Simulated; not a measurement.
Cartesian coordinates in Å:
```
C -1.0942 -2.5916 -1.0479
C 0.0699 -1.6782 -0.7055
As -0.3573 -0.5260 0.8401
Si -1.9233 0.8815 -0.2900
N 1.1767 0.5305 0.8444
C 1.3883 1.2250 2.0953
C 1.4566 1.3738 -0.2916
H -1.4068 -3.1859 -0.1853
H -0.8239 -3.2862 -1.8471
H -1.9656 -2.0265 -1.3901
H 0.3532 -1.0690 -1.5659
H 0.9481 -2.2526 -0.4013
H -1.5822 1.1070 -1.7242
H -1.9939 2.2008 0.3962
H -3.2727 0.2558 -0.2292
H 2.4352 1.5418 2.1645
H 0.7634 2.1266 2.2085
H 1.1802 0.5601 2.9357
H 0.8151 2.2706 -0.3360
H 1.3370 0.8235 -1.2255
H 2.4961 1.7190 -0.2449
```

Total charge 0; spin multiplicity 1.

**Question.** List the B3LYP/def2-TZVPP orbital energies in eV (the Gaussian-basis code of the program). (Estimate.)

**Answer.** The program gave: Occupied: -11587.97, -1798.76, -1464.81, -1309.38, -1309.36, -1309.33, -389.45, -277.37, -277.31, -277.01, -276.79, -189.99, -143.32, -137.18, -137.12, -137.02, -98.63, -98.62, -98.62, -44.38, -44.36, -44.27, -44.22, -44.19, -24.66, -21.04, -19.33, -18.00, -16.74, -15.50, -13.99, -12.69, -12.47, -12.40, -12.21, -11.27, -10.75, -10.50, -10.17, -9.83, -9.53, -9.51, -9.06, -8.20, -6.55, -5.97. Lowest empty: -0.13, 0.09, 0.62, 0.76, 1.31, 1.54, 1.74, 1.93.

B3LYP here is the variant with VWN-RPA as its local correlation; programs differ in this.
